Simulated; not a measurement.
Consider the ligand exchange at a B–O bond: `COBS` + NH₃ → `NBS` + CH₃OH.

Computed with an electronic-structure code on PBE0-D4/def2-TZVP structures; ΔE is electronic, products minus reactants. CCSD(T)/CBS is the MP2 limit (def2-TZVPP, def2-QZVPP) plus CCSD(T) − MP2 in def2-TZVPP, frozen cores. This one scheme is used for every species. DFT in def2-TZVPP. B3LYP here is the variant with VWN-RPA as its local correlation; programs differ in this. HSE06 is defined as in plane-wave codes. Each species was taken in one conformer, which may not be the lowest.

Problem. Is it downhill or uphill in electronic energy at CCSD(T)/CBS, and by how much? (Best estimate.)

Solution. The calculation gave: Uphill: ΔE = +15.2 kJ/mol.

Problem. What do these levels give: B3LYP-D4, ωB97X-V, PBE-QIDH, r2SCAN, HSE06, CCSD(T)/def2-SVP? (Best estimate.)

Solution. The calculation gave: B3LYP-D4 14.7, ωB97X-V 13.6, PBE-QIDH 11.9, r2SCAN 13.6, HSE06 9.5, CCSD(T)/def2-SVP 17.8 kJ/mol.

Problem. What do rigid-rotor, harmonic-oscillator terms from PBE0-D4/def2-TZVP frequencies (298.15 K, 1 bar) make of the CCSD(T)/CBS value? (Estimate.)

Solution. Computed: ΔZPE = +3.3 kJ/mol, ΔH = +16.3 kJ/mol, ΔS = 12 J/(mol·K), ΔG = +12.8 kJ/mol.

Largest T1 diagnostic among the species: 0.013.

Leaving LDA and LC-ωPBE aside and taking each functional with its dispersion term where it has one, the values, not all of them listed here, spread over 8.4 kJ/mol, from HSE06-D4 to B97M-V.

Wall-clock times of runs on species here (4 to 9 atoms): LC-wPBE/def2-TZVPP single point, 0.75 s; HSE06-D4/def2-TZVPP single point, 3.7 s; PBE0-D4/def2-TZVP relaxation (4 runs), 2.4 to 24 s each; CCSD(T)/def2-QZVPP single point (2 runs), 10 to 87 s each. They ran on 2 threads of AMD EPYC 7R13 (where recorded). Some hosts were shared, and the program was a development build.
